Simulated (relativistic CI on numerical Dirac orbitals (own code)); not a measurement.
Radial Dirac CI calculation of Th²⁺.

Command:

```sh
python run_levels.py task.json out
```

Input:

```
atom Th  Z=90  charge=2  electrons=88
nucleus A=232  rms_radius_fm=5.7848
hamiltonian dirac-coulomb  breit=on  qed=on  c_scale=1
orbitals kli  potential=per-configuration
slater_scale 1
correlation none
mixing on
grid step=0.0125 r_max=86.5
scf mixing=0.4 start=previous max_iterations=150 tolerance=1e-05 node_fill=0.05
configurations
  [Rn] 5f 6d
  [Rn] 6d2
end
```

Output:

```
SCF 1: [Rn] 5f 6d
 iter      energy (Ha)   residual   last orbital (Ha)
    1    -26505.583359   1.04e+00     -0.45235
    2    -26509.374792   2.97e-01     -0.60892
    3    -26509.748193   1.31e-01     -0.63900
    4    -26509.780266   8.89e-02     -0.64712
    5    -26509.805632   7.61e-03     -0.66574
    6    -26509.805297   1.07e-03     -0.66834
    7    -26509.805426   1.37e-04     -0.66892
    8    -26509.805449   1.03e-04     -0.66908
    9    -26509.805434   4.58e-06     -0.66907
SCF 2: [Rn] 6d2
 iter      energy (Ha)   residual   last orbital (Ha)
    1    -26509.808616   6.58e-02     -0.66907
    2    -26509.831633   1.38e-02     -0.66945
    3    -26509.835226   1.05e-02     -0.65879
    4    -26509.834343   1.18e-03     -0.65055
    5    -26509.834500   1.63e-04     -0.64983
    6    -26509.834511   2.75e-05     -0.64989
    7    -26509.834508   2.62e-06     -0.64988
orbital energies (Ha): 5d5/2 -3.6768  6s -2.2003  6p1/2 -1.6122  6p3/2 -1.3413  5f5/2 -0.6696  5f7/2 -0.6487  6d3/2 -0.6903  6d5/2 -0.6691
configuration averages (Ha): Dirac-Coulomb, Breit, QED
  5f 6d                       -26509.805434   34.660133   24.277954
  6d2                         -26509.834508   34.663310   24.278530
levels: no., configuration, term, J, E (cm-1), weight
   1 6d2                    3F   2                0.0  0.95
   2 6d2                    3F   3             2491.2  1.00
   3 5f 6d                  3H*  4             2843.7  0.62
   4 6d2                    3F   4             5025.8  0.97
   5 5f 6d                  3F*  2             5068.3  0.89
   6 5f 6d                  1G*  4             5553.8  0.53
   7 5f 6d                  3H*  5             6621.5  1.00
   8 5f 6d                  3F*  3             7297.0  0.99
   9 6d2                    1D   2             8677.7  0.60
  10 6d2                    3P   0             8722.2  0.98
  11 6d2                    3P   1             9814.5  1.00
  12 5f 6d                  3H*  6             9947.6  1.00
  13 5f 6d                  3F*  4            10049.3  0.88
  14 5f 6d                  1D*  2            11464.1  0.81
lowest total energy -26450.928634 Ha
end: converged
```

Against the reference input this run has: start potential previous, SCF tolerance 1e-05. The reference run ends at -26450.928633 Ha with Breit and QED terms. The change (start potential previous, SCF tolerance 1e-05) leaves the energy and the levels as they were.

With so few configurations and no correlation the model can put configurations in the wrong order; the tabulated ground configuration is [Rn] 5f 6d. Terms and fine structure of an open d or f shell near neutrality can be off by tens of per cent either way. Levels that differ in their count of f electrons can be misplaced by tens of thousands of cm⁻¹.
